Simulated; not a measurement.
C3H5FOSi can be A, `C#C[SiH](F)OC`, or B, `C/C(F)=C1\O[SiH2]1`.

Gas-phase electronic energies from the program, PBE0-D4/def2-TZVP geometries. CCSD(T)/CBS is the MP2 limit (def2-TZVPP, def2-QZVPP) plus CCSD(T) − MP2 in def2-TZVPP, frozen cores. DFT in def2-TZVPP. B3LYP here is the variant with VWN-RPA as its local correlation; programs differ in this. One conformer a species, not always the lowest.

A:

```xyz
11

C     0.2406   -2.6063   -0.0160
C    -0.3493   -1.5587    0.0771
Si   -1.2312    0.0228    0.2726
F    -2.0233    0.2714   -1.0869
O    -0.1891    1.2241    0.5642
C     1.0087    1.4868   -0.1385
H     0.7580   -3.5347   -0.1022
H    -2.1997   -0.0010    1.3775
H     1.5772    0.5679   -0.3130
H     0.7961    1.9622   -1.0999
H     1.6120    2.1655    0.4650
```

B:

Z-matrix (Å, degrees):
```
C
C 1 1.477
H 1 1.094 2 110.6
H 1 1.090 2 109.8 3 -120.4
H 1 1.094 2 110.6 3 119.3
F 2 1.349 1 114.3 3 -59.6
C 2 1.319 1 127.3 3 120.4
O 7 1.420 2 127.9 1 0.0
Si 7 1.763 2 169.2 1 180.0
H 9 1.477 7 122.3 2 81.3
H 9 1.477 7 122.3 2 -81.3
```

Which is lower in electronic energy at CCSD(T)/CBS, and by how much? (Estimate.)

The calculation gave: A, by 70.4 kcal/mol.

Give E(B) − E(A) in kcal/mol with PBE-D4, CCSD(T)/def2-TZVPP, ωB97M-V, HF/def2-TZVPP, r2SCAN-D4, B3LYP, MP2/def2-TZVPP. (An estimate is asked.)

The program gave: PBE-D4 53.4, CCSD(T)/def2-TZVPP 69.3, ωB97M-V 65.2, HF/def2-TZVPP 79.7, r2SCAN-D4 60.4, B3LYP 65.1, MP2/def2-TZVPP 72.2. None reverses the order clearly.

Largest T1 diagnostic: 0.014.

In def2-TZVPP, CCSD(T) changes the Hartree–Fock value by −10.3 kcal/mol (the triples alone add −1.9 kcal/mol) and MP2 changes it by −7.4 kcal/mol. From PBE to PBE0 (25 % exact exchange), in def2-TZVPP and without D4, E(B) − E(A) moves by +4.3 kcal/mol.

Wall times of runs on species here (11 atoms): PBE-D4/def2-TZVPP single point (2 runs), 2.7 to 2.8 s each; r2SCAN-D4/def2-TZVPP single point (2 runs), 5.5 s each; B97M-V/def2-TZVPP single point, 11 s; MP2/def2-QZVPP single point (2 runs), 26 to 28 s each; PBE0-D4/def2-TZVP relaxation (2 runs), 37 to 39 s each; CCSD(T)/def2-TZVPP single point (2 runs), 3.9 to 4.5 min each. They ran on 4 threads of Arm Neoverse V1. The hosts were shared with other jobs. The program was a development build.
